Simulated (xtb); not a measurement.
Someone meant to run GFN2-xTB (xtb) on H$_{7}$Ge$_{3}$, charge +1, singlet, geometry from GFN2-xTB (a state made from the parent by changing its charge), atoms displaced at random by about 0.06 Å a coordinate.

The xtb input:
```
$ xtb mol.xyz --gfn 2 --chrg 1 --uhf 0 --opt --alpb css2 --json

# file mol.xyz
10

Ge     2.09291448     0.37981948    -0.10016786
Ge    -0.02200998    -0.70948393    -0.39452128
Ge    -2.09111137     0.22297736     0.31928755
H      3.14979896     0.59568523     1.06325352
H      2.79292329     1.62364126    -1.05880059
H      0.29421201    -1.13822141    -1.79288711
H      0.63306405    -1.98453118     0.48867203
H     -3.14926397    -0.74691540     0.27429649
H     -2.18983769     1.43113060    -0.49117729
H     -1.79869161     0.64414417     1.85339594
```

It wrote (shortened):

```
   ID    Z sym.   atoms
    1   32 Ge     1-3
    2    1 H      4-10

           -------------------------------------------------
          |                Calculation Setup                |
           -------------------------------------------------

########################################################################
[ERROR] Program stopped due to fatal error
-2- Could not setup defaults
-1- solv_model_loadInternalParam: solvent: 'css2' is not parametrized
########################################################################
```

Question: Why isn't this the intended calculation, and what should change?

Answer: The solvent name is misspelt. The program stops before any SCF cycle: `-1- solv_model_loadInternalParam: solvent: 'css2' is not parametrized`. Mend: a solvent from the ALPB list, or none as in the mended run.
```diff
-$ xtb mol.xyz --gfn 2 --chrg 1 --uhf 0 --opt --alpb css2 --json
+$ xtb mol.xyz --gfn 2 --chrg 1 --uhf 0 --opt --json
```
The mended run converges to -8.89696 Eh.
